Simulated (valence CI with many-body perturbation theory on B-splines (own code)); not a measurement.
## Energy levels of Db74+

Computed by configuration interaction combined with many-body perturbation theory (CI+MBPT): three valence electrons over a frozen Dirac-Fock core [Ar] 3d10, a basis of 11 s, 11 p, 9 d, 7 f, 5 g, 2 h, 1 i functions for each j, with the one-electron correlation potential Σ1, the two-electron term Σ2, the three-electron term Σ3, Breit, model QED; selected CI, second order for the rest (own B-spline code, finite nucleus).

The last digits are not significant, and no measured levels were compared; by estimate large intervals hold to a few tenths of a per cent, small ones and those within an open d or f shell to about a per cent.

Levels 1 to 45 of 71, with energies above the lowest level, (4s^2 4p1/2) J=1/2. "Leading %" is the weight of the configuration and term that name the level; weights of strongly mixed levels are sums over their largest components and can fall short. In the jj column 3d3/2^4 stands for four electrons in 3d with j = 3/2. Lifetimes count E1, E2, E3, M1 and M2 decay at the calculated energies, and are blank where another channel may lead or the interval is too uncertain; long ones can be off by a factor of two.

| No. | Configuration | Term | J | E (× 10³ cm⁻¹) | Leading % | Second component | Lifetime | Leading jj |
| --- | --- | --- | --- | --- | --- | --- | --- | --- |
| 1 | 4s2.4p | 2P° | 1/2 | 0.00 | 100 |  |  | 4s^2 4p1/2 (100 %) |
| 2 | 4s.4p2 | 4P | 1/2 | 1528.5 | 48 | 32 % 4s.4p2 2S | 9.41 ps | 4s 4p1/2^2 (100 %) |
| 3 | 4s2.4p | 2P° | 3/2 | 5327.0 | 100 |  | 268 ps | 4s^2 4p3/2 (100 %) |
| 4 | 4s.4p2 | 4P | 3/2 | 6660.2 | 87 | 10 % 4s.4p2 2D | 5.60 ps | 4s 4p1/2 4p3/2 (100 %) |
| 5 | 4s.4p2 | 2D | 5/2 | 6779.3 | 64 | 35 % 4s.4p2 4P | 21.8 ps | 4s 4p1/2 4p3/2 (99 %) |
| 6 | 4s.4p2 | 2D | 3/2 | 6927.3 | 55 | 38 % 4s.4p2 2P | 103 fs | 4s 4p1/2 4p3/2 (95 %) |
| 7 | 4s.4p2 | 2P | 1/2 | 6951.2 | 68 | 32 % 4s.4p2 4P | 58.7 fs | 4s 4p1/2 4p3/2 (100 %) |
| 8 | 4s2.4d | 2D | 3/2 | 7585.3 | 95 |  | 44.8 fs | 4s^2 4d3/2 (95 %) |
| 9 | 4p3 | 2P° | 3/2 | 8447.1 | 46 | 26 % 4p3 2D° | 147 fs | 4p1/2^2 4p3/2 (94 %) |
| 10 | 4s2.4d | 2D | 5/2 | 8574.3 | 99 |  | 604 fs | 4s^2 4d5/2 (99 %) |
| 11 | 4s.4p.4d | 4F° | 3/2 | 8802.5 | 75 | 19 % 4s.4p.4d 2D° | 1.40 ps | 4s 4p1/2 4d3/2 (98 %) |
| 12 | 4s.4p.4d | 4F° | 5/2 | 8918.1 | 38 | 36 % 4s.4p.4d 2F° | 8.49 ps | 4s 4p1/2 4d3/2 (99 %) |
| 13 | 4s.4p.4d | 4D° | 1/2 | 9090.6 | 53 | 41 % 4s.4p.4d 2P° | 48.8 fs | 4s 4p1/2 4d3/2 (100 %) |
| 14 | 4s.4p.4d | 2P° | 3/2 | 9127.4 | 32 | 28 % 4s.4p.4d 4D° | 39.7 fs | 4s 4p1/2 4d3/2 (96 %) |
| 15 | 4s.4p.4d | 4P° | 5/2 | 9922.0 | 39 | 32 % 4s.4p.4d 4D° | 627 fs | 4s 4p1/2 4d5/2 (100 %) |
| 16 | 4s.4p.4d | 2F° | 7/2 | 10017 | 40 | 37 % 4s.4p.4d 4F° | 724 fs | 4s 4p1/2 4d5/2 (99 %) |
| 17 | 4s.4p.4d | 2F° | 5/2 | 10093 | 51 | 23 % 4s.4p.4d 2D° | 656 fs | 4s 4p1/2 4d5/2 (99 %) |
| 18 | 4s.4p.4d | 2P° | 3/2 | 10113 | 39 | 32 % 4s.4p.4d 2D° | 416 fs | 4s 4p1/2 4d5/2 (98 %) |
| 19 | 4p2.4d | 2D | 3/2 | 10548 | 43 | 32 % 4p2.4d 4F | 2.74 ps | 4p1/2^2 4d3/2 (99 %) |
| 20 | 4s2.4f | 2F° | 5/2 | 10841 | 99 |  | 957 fs | 4s^2 4f5/2 (99 %) |
| 21 | 4s2.4f | 2F° | 7/2 | 11169 | 98 |  | 1.58 ps | 4s^2 4f7/2 (98 %) |
| 22 | 4p2.4d | 2D | 5/2 | 11650 | 36 | 18 % 4p2.4d 4D | 640 fs | 4p1/2^2 4d5/2 (97 %) |
| 23 | 4s.4p2 | 4P | 5/2 | 12043 | 62 | 34 % 4s.4p2 2D | 243 fs | 4s 4p3/2^2 (97 %) |
| 24 | 4s.4p.4f | 4G | 5/2 | 12174 | 67 | 16 % 4s.4p.4f 2F | 788 fs | 4s 4p1/2 4f5/2 (98 %) |
| 25 | 4s.4p2 | 2S | 1/2 | 12272 | 67 | 20 % 4s.4p2 4P | 81.9 fs | 4s 4p3/2^2 (100 %) |
| 26 | 4s.4p.4f | 4G | 7/2 | 12272 | 38 | 35 % 4s.4p.4f 2G | 896 fs | 4s 4p1/2 4f5/2 (98 %) |
| 27 | 4s.4p2 | 2P | 3/2 | 12283 | 39 | 21 % 4s.4p2 2D | 58.9 fs | 4s 4p3/2^2 (66 %) |
| 28 | 4s.4p.4f | 2D | 5/2 | 12339 | 30 | 24 % 4s.4p.4f 2F | 810 fs | 4s 4p1/2 4f5/2 (96 %) |
| 29 | 4s.4p.4f | 4F | 3/2 | 12367 | 32 | 20 % 4s.4p.4f 2D | 104 fs | 4s 4p1/2 4f5/2 (66 %) |
| 30 | 4s.4p.4f | 4D | 7/2 | 12524 | 38 | 27 % 4s.4p.4f 4F | 1.72 ps | 4s 4p1/2 4f7/2 (99 %) |
| 31 | 4s.4p.4f | 2G | 9/2 | 12625 | 41 | 32 % 4s.4p.4f 4G | 1.87 ps | 4s 4p1/2 4f7/2 (100 %) |
| 32 | 4s.4p.4f | 2G | 7/2 | 12657 | 44 | 27 % 4s.4p.4f 2F | 1.58 ps | 4s 4p1/2 4f7/2 (99 %) |
| 33 | 4s.4p.4f | 2D | 5/2 | 12678 | 42 | 30 % 4s.4p.4f 2F | 1.24 ps | 4s 4p1/2 4f7/2 (96 %) |
| 34 | 4p3 | 4S° | 3/2 | 13713 | 54 | 44 % 4p3 2D° | 44.2 fs | 4p1/2 4p3/2^2 (98 %) |
| 35 | 4p3 | 2D° | 5/2 | 13722 | 88 |  | 67.3 fs | 4p1/2 4p3/2^2 (88 %) |
| 36 | 4p3 | 2P° | 1/2 | 13838 | 94 | 5 % 4s.4p.4d 2P° | 54.7 fs | 4p1/2 4p3/2^2 (94 %) |
| 37 | 4p2.4f | 2F° | 5/2 | 13905 | 39 | 28 % 4p2.4f 4G° | 494 fs | 4p1/2^2 4f5/2 (95 %) |
| 38 | 4s.4p.4d | 4D° | 3/2 | 14244 | 45 | 34 % 4s.4p.4d 4P° | 59.7 fs | 4s 4p3/2 4d3/2 (100 %) |
| 39 | 4s.4p.4d | 4P° | 1/2 | 14247 | 82 | 15 % 4s.4p.4d 4D° | 67.3 fs | 4s 4p3/2 4d3/2 (99 %) |
| 40 | 4p2.4f | 2F° | 7/2 | 14249 | 37 | 17 % 4p2.4f 4F° | 1.22 ps | 4p1/2^2 4f7/2 (99 %) |
| 41 | 4s.4p.4d | 4D° | 5/2 | 14254 | 43 | 24 % 4s.4p.4d 4F° | 50.8 fs | 4s 4p3/2 4d3/2 (95 %) |
| 42 | 4s.4p.4d | 2F° | 7/2 | 14305 | 44 | 42 % 4s.4p.4d 4F° | 66.7 fs | 4s 4p3/2 4d3/2 (98 %) |
| 43 | 4s.4p.4d | 2D° | 3/2 | 14466 | 59 | 17 % 4s.4p.4d 4P° | 31.4 fs | 4s 4p3/2 4d3/2 (97 %) |
| 44 | 4s.4p.4d | 2F° | 5/2 | 14519 | 64 | 16 % 4s.4p.4d 2D° | 27.6 fs | 4s 4p3/2 4d3/2 (97 %) |
| 45 | 4s.4p.4d | 2P° | 1/2 | 14539 | 69 | 23 % 4s.4p.4d 4D° | 27.2 fs | 4s 4p3/2 4d3/2 (95 %) |

The ionisation energy to 4s2 1S_0 of the next ion comes out as 6385.8 eV (NIST: 6380 ± 90 eV (theoretical)). All 71 levels together are meant to be complete up to 17140 × 10³ cm⁻¹.

Run time: the calculation behind this took 94 s on one thread of Arm Neoverse V2. The host was shared with other jobs.
